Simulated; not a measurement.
Cl3+, 14 electrons, occupied as [Ne] 3s2 3p2. Method: scalar-relativistic Kohn-Sham, PBE, spin-polarised, spherical densities, finite nucleus; open shells are filled with parallel spins first; Fermi nuclear charge, rms radius 3.3654 fm; computed with a radial shooting solver on a logarithmic mesh with Libxc functionals.

Unscreened Slater integrals over Kohn-Sham orbitals (hartree). They are taken over the spin-up orbitals.

F0(3p,3p): 0.59704
F2(3p,3p): 0.30585
F0(3p,3s): 0.62003
G1(3p,3s): 0.41630
F0(3p,2p): 0.80554
F2(3p,2p): 0.15007
G0(3p,2p): 0.061317
G2(3p,2p): 0.061816
F0(3p,2s): 0.79439
G1(3p,2s): 0.047166
F0(3s,3s): 0.64622
F0(3s,2p): 0.85376
G1(3s,2p): 0.068480
F0(3s,2s): 0.84495
G0(3s,2s): 0.054731
F0(2p,2p): 2.2608
F2(2p,2p): 1.0494
F0(2p,2s): 2.1301
G1(2p,2s): 1.2579
F0(2s,2s): 2.0439

Derived for the open shells (J is the average intra-shell exchange parameter used in DFT+U). 3p: J = F2/5 = 0.06117 hartree; in LS coupling 1D lies 6 F2/25 = 0.07340 hartree above 3P.

Cost: the run behind this took 0.09 s on one thread (processor not recorded).
